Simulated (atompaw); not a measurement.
Scattering properties, PAW (atompaw) potential for At

* Element: At (Z = 85)
* Generator: atompaw 4.2.0.5
* Type: PAW
* Functional: PBEsol
* Relativity: scalar-relativistic
* Frozen core: [Kr] 4d10 4f14
* Valence charge: 25
* Reference configuration: 5s2 5p6 5d10 6s2 6p5
* Partial waves: 5s (bound): rc 1.00 bohr; 6s (bound): rc 1.70 bohr; 5p (bound): rc 1.50 bohr; 6p (bound): rc 1.20 bohr; 5d (bound): rc 1.70 bohr; 5d channel at -1.35 Ry: rc 1.55 bohr; 5f channel at 0.15 Ry: rc 1.70 bohr
* Local potential: bessel scheme, radius 1.50 bohr
* Core correction: smooth core density matched at 1.40 bohr
* Augmentation charge: sinc compensation charge, radius 1.55 bohr; PAW radius 1.70 bohr; waves and projectors: custom rrkj vanderbiltortho

The phase is arctan(r·u′/u) with u = r·R(r), unwrapped; energies in Ry, scanned from -16 to 5 Ry. A pole is an energy at which the radial function vanishes at the test radius. The pseudo phase is shifted by a multiple of π to meet the all-electron one at the reference energy, and phase errors are pseudo minus all-electron; the curves can meet again beyond the range given. Levels narrower than the energy grid can be missing from the lists of poles.

For each channel, where are the poles, and over which energies does the pseudopotential scatter like the atom?

```csv
channel,radius (bohr),reference energy (Ry),"poles, all-electron","poles, pseudo",unbroken range about the reference energy with phases within 0.05 rad,phase error 1 Ry above the reference energy (rad)
s,1.70,-1.43,-13.60,"-13.60, 4.64",the whole range,-0.006
p,1.70,-0.49,-8.24,-8.24,the whole range,+0.000
d,1.70,-2.91,-1.78,-1.78,the whole range,-0.000
f,1.70,0.15,-14.30,none,above -14.3,+0.004
```

Phases in the p channel:

| E (Ry) | all-electron | pseudo |
| --- | --- | --- |
| -16.00 | 1.403 | 1.403 |
| -15.52 | 1.399 | 1.399 |
| -15.04 | 1.395 | 1.395 |
| -14.56 | 1.390 | 1.390 |
| -14.08 | 1.385 | 1.385 |
| -13.60 | 1.380 | 1.380 |
| -13.12 | 1.373 | 1.373 |
| -12.64 | 1.366 | 1.366 |
| -12.16 | 1.357 | 1.357 |
| -11.68 | 1.346 | 1.346 |
| -11.20 | 1.332 | 1.332 |
| -10.72 | 1.312 | 1.312 |
| -10.24 | 1.282 | 1.282 |
| -9.76 | 1.223 | 1.223 |
| -9.28 | 1.044 | 1.044 |
| -8.80 | -0.717 | -0.716 |
| -8.32 | -1.541 | -1.541 |
| -7.84 | -1.658 | -1.658 |
| -7.36 | -1.707 | -1.707 |
| -6.88 | -1.737 | -1.737 |
| -6.40 | -1.760 | -1.760 |
| -5.92 | -1.779 | -1.779 |
| -5.44 | -1.798 | -1.797 |
| -4.96 | -1.816 | -1.816 |
| -4.48 | -1.835 | -1.835 |
| -4.00 | -1.856 | -1.856 |
| -3.52 | -1.880 | -1.880 |
| -3.04 | -1.907 | -1.907 |
| -2.56 | -1.939 | -1.939 |
| -2.08 | -1.979 | -1.979 |
| -1.60 | -2.028 | -2.028 |
| -1.12 | -2.092 | -2.092 |
| -0.64 | -2.179 | -2.179 |
| -0.16 | -2.300 | -2.300 |
| 0.32 | -2.477 | -2.477 |
| 0.80 | -2.738 | -2.738 |
| 1.28 | -3.097 | -3.096 |
| 1.76 | -3.494 | -3.492 |
| 2.24 | -3.826 | -3.824 |
| 2.72 | -4.060 | -4.058 |
| 3.20 | -4.218 | -4.216 |
| 3.68 | -4.327 | -4.325 |
| 4.16 | -4.406 | -4.404 |
| 4.64 | -4.465 | -4.463 |

Run time: the atompaw run behind this took 22 s of wall time on one thread (processor not recorded).
